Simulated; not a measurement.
Results of a calculation; reference values are marked as such.
Fl, configuration [Rn] 5f14 6d10 7s1 7p2 6f1 (a chosen configuration; the ground configuration is not known). Level of theory: Dirac Kohn-Sham, PBEsol, spin-unpolarised, spherical densities, point nucleus; open shells fill j = l - 1/2 first (a radial shooting solver on a logarithmic mesh with Libxc functionals). Some entries of the table are withheld. Estimate them.

orbital  occ.  eigenvalue (eV)  <r> (bohr)
1s1/2       2        -202917.3    0.009363
2s1/2       2        -41632.08     0.03849
2p1/2       2        -40310.75         (1)
2p3/2       4        -28209.85         (2)
3s1/2       2        -11194.46      0.1027
3p1/2       2        -10618.08     0.09508
3p3/2       4        -7679.890      0.1198
3d3/2       4        -6893.926      0.1020
3d5/2       6        -6408.609      0.1086
4s1/2       2        -3229.908      0.2207
4p1/2       2        -2960.135      0.2167
4p3/2       4        -2117.945      0.2617
4d3/2       4        -1734.284      0.2528
4d5/2       6        -1602.414      0.2645
4f5/2       6        -1099.467      0.2435
4f7/2       8        -1060.442      0.2489
5s1/2       2        -858.5380      0.4354
5p1/2       2        -739.7591      0.4430
5p3/2       4        -495.2100      0.5304
5d3/2       4        -332.7433         (3)
5d5/2       6        -298.9397         (4)
6s1/2       2        -168.6647      0.8807
6p1/2       2        -125.5079         (5)
5f5/2       6              (6)      0.6671
5f7/2       8              (7)      0.6829
6p3/2       4         -72.3426         (8)
6d3/2       4         -24.9594       1.480
7s1/2       1         -20.7783       2.121
6d5/2       6         -20.5968       1.589
7p1/2       2              (9)       2.552
7p3/2       0             (10)       3.436
7d3/2       0          -1.2397       8.502
7d5/2       0          -1.1743       9.155
6f5/2       1          -0.4271       17.39
6f7/2       0          -0.4271       17.39

Answer. 
(1) 2p1/2 <r> (bohr): 0.02983
(2) 2p3/2 <r> (bohr): 0.04370
(3) 5d3/2 <r> (bohr): 0.5586
(4) 5d5/2 <r> (bohr): 0.5840
(5) 6p1/2 <r> (bohr): 0.9384
(6) 5f5/2 eigenvalue (eV): -106.2568
(7) 5f7/2 eigenvalue (eV): -98.8932
(8) 6p3/2 <r> (bohr): 1.167
(9) 7p1/2 eigenvalue (eV): -11.4626
(10) 7p3/2 eigenvalue (eV): -6.3515

Timing: the run behind this took 0.34 s of wall time on one thread (processor not recorded).
